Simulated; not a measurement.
The structure below was handed to an optimiser as a first guess. InH2, start shape: bent 90.

```xyz
3

In     0.0000     0.0000    -0.8183
H      1.2275     0.0000     0.4092
H     -1.2275     0.0000     0.4092
```
Charge 0, spin multiplicity 2.

Method: PBE/def2-TZVP with def2 ECPs, unrestricted.

After 5 energy evaluations the energy has fallen by 8.24 kcal/mol and the intended bonds are there, in a shape that is bent, 120°. The end point (C2v): minimum.

Final geometry:
Bond lengths (Å): In1–H2 1.779, In1–H3 1.779; angles (°): H2–In1–H3 120.4.

At the end point <S²> = 0.75. Spin–orbit coupling is left out, which matters for heavy atoms. Bonds are judged by distance (1.2 times the sum of covalent radii, 1.32 for bridging hydrogen, 1.5 where pieces are held stiffly; atoms across a flat four-ring of two O, N, S or halogen bridges, and doubly bridged s-block atoms, are not joined).
